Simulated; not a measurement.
Reactions of C$_{2}$H$_{5}$B$_{2}$N (`BB1C=NC1`).

Gas-phase electronic energies from the program, PBE0-D4/def2-TZVP geometries. CBS: MP2 limit from def2 TZ/QZ plus the TZ coupled-cluster correction, frozen cores. This one scheme is used for every species. Functionals use def2-TZVPP. Each species was taken in one conformer, which may not be the lowest. Close contacts that the SMILES don't draw, and that count in the energies: N···B 1.93 Å in `BB1C=NC1`; N···B 1.89 Å in `B1C=NC1`; S···B 2.11 Å in `BCS[SiH](F)Cl`.

| reaction | B2PLYP (kJ/mol) |
| --- | --- |
| `BB1C=NC1` + `Cl[SiH]1N[SiH2]1` → `BN1[SiH2][SiH]1Cl` + `B1C=NC1` | -126 |
| `BB1C=NC1` + `C[O][AlH][NH2]` → `B[NH][AlH][O]C` + `B1C=NC1` | -130 |
| `BB1C=NC1` + `CS[SiH](F)Cl` → `BCS[SiH](F)Cl` + `B1C=NC1` | -27 |
| `BB1C=NC1` + `CC[SiH2]C` → `BCC[SiH2]C` + `B1C=NC1` | -3 |

(1) Give the CCSD(T)/CBS values in the same order. (Best estimate.)

Largest T1 diagnostic: 0.015, for `BB1C=NC1`.

Results:

(1) The calculation gave: -123, -132, -33, -4 kJ/mol.

Wall times of runs on species here (8 to 16 atoms): PBE0-D4/def2-TZVPP single point (10 runs), 1.9 to 6 s each; PBE0-D4/def2-TZVP vibrational analysis (7 runs), 76 s to 4.2 min each. They ran on 2 to 4 threads of various Arm Neoverse and Intel Xeon processors (where recorded). Some hosts were shared, and the program was a development build.
